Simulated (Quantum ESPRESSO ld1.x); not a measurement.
Species: Bk3+. Configuration: [Rn] 5f8.

All-electron calculation, scalar-relativistic Kohn-Sham, BLYP, spin-unpolarised, spherical densities, point nucleus. Program: ld1.x of Quantum ESPRESSO 7.5.

Energy parts (hartree):
total: -32077.221
kinetic: 38749.159
electron-nucleus: -82046.774
Hartree: 11740.989
exchange-correlation: -520.594

Orbitals (lengths in bohr, moments of r in powers of bohr; r(90%) holds 90 % of the orbital's charge):
orbital,occ.,eigenvalue (hartree),r(90%),<1/r>
1s,2,-4866.05,0.0234,136.2
2s,2,-929.575,0.0826,32.08
2p,6,-755.961,0.0819,25.86
3s,2,-239.415,0.200,11.75
3p,6,-191.875,0.212,10.02
3d,10,-154.256,0.200,9.237
4s,2,-63.6280,0.419,5.141
4p,6,-48.1523,0.460,4.448
4d,10,-33.8394,0.487,4.016
4f,14,-19.0901,0.495,3.677
5s,2,-15.2579,0.846,2.361
5p,6,-10.3496,0.965,2.016
5d,10,-5.52917,1.14,1.688
5f,8,-1.16089,1.85,1.142
6s,2,-3.02343,1.86,1.010
6p,6,-1.85125,2.34,0.7937

The highest occupied level is 5f at -31.590 eV. For comparison, the ionisation energy in NIST's Atomic Spectra Database is 36.0 eV (semi-empirical). In exact Kohn-Sham theory the highest level is minus the ionisation energy, but local and semilocal functionals leave it too shallow, through self-interaction and a potential that decays too fast; potentials with the right tail come closer. The density falls to 0.001 e/bohr^3 at r = 3.42 bohr.

Beside tabulated values, note that spin-unpolarised runs miss the spin-polarisation part of the exchange energy of open shells, and scalar-relativistic runs lack spin-orbit coupling.

Cost: the run behind this took 0.85 s of wall time on one thread of Intel Xeon at 2.6 GHz. The host was shared, so the time is rough.
